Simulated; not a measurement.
Reaction: HBOCl (SMILES B([O])Cl, doublet) → HBOCl (SMILES O[B]Cl, doublet)
Each species at its own B3LYP-D3(BJ)/def2-TZVP minimum, one conformer.

Property: isomerisation energy (enthalpy at 298 K, B3LYP-D3(BJ) rigid-rotor harmonic-oscillator terms), in kcal/mol. Open shells are spin-unrestricted; no spin-orbit coupling. CBS(X,Y): correlation extrapolated as X^-3, Hartree-Fock from the larger set (Q,5: extrapolated as (X+1)exp(-9√X)). A bracket is a step between two methods taken in the basis named. The functionals are non-relativistic, so their misses hold any scalar relativity. 'core' is core correlation in cc-pwCVTZ (1s frozen past Ne), 'X2C' scalar relativity in cc-pVTZ-DK, both at CCSD(T).

CCSD(T)/CBS(cc-pV(Q+d)Z,cc-pV(5+d)Z) + [CCSDT(Q) - CCSD(T)]/cc-pV(D+d)Z + core + X2C gives -5.6 kcal/mol.

Problem. What does PBE/def2-TZVPD give here, and how do the other levels compare?

Solution. PBE gives -3.2 kcal/mol, 2.4 kcal/mol above it. Differences of the others: B3LYP/def2-TZVPD 4.4; PBE0/def2-TZVPD 1.6; wB97M-V/def2-TZVPD 3.5; CCSD(T)/CBS(cc-pV(Q+d)Z,cc-pV(5+d)Z) + core + X2C -0.2 kcal/mol. Nearer than PBE: PBE0/def2-TZVPD, CCSD(T)/CBS(cc-pV(Q+d)Z,cc-pV(5+d)Z) + core + X2C.
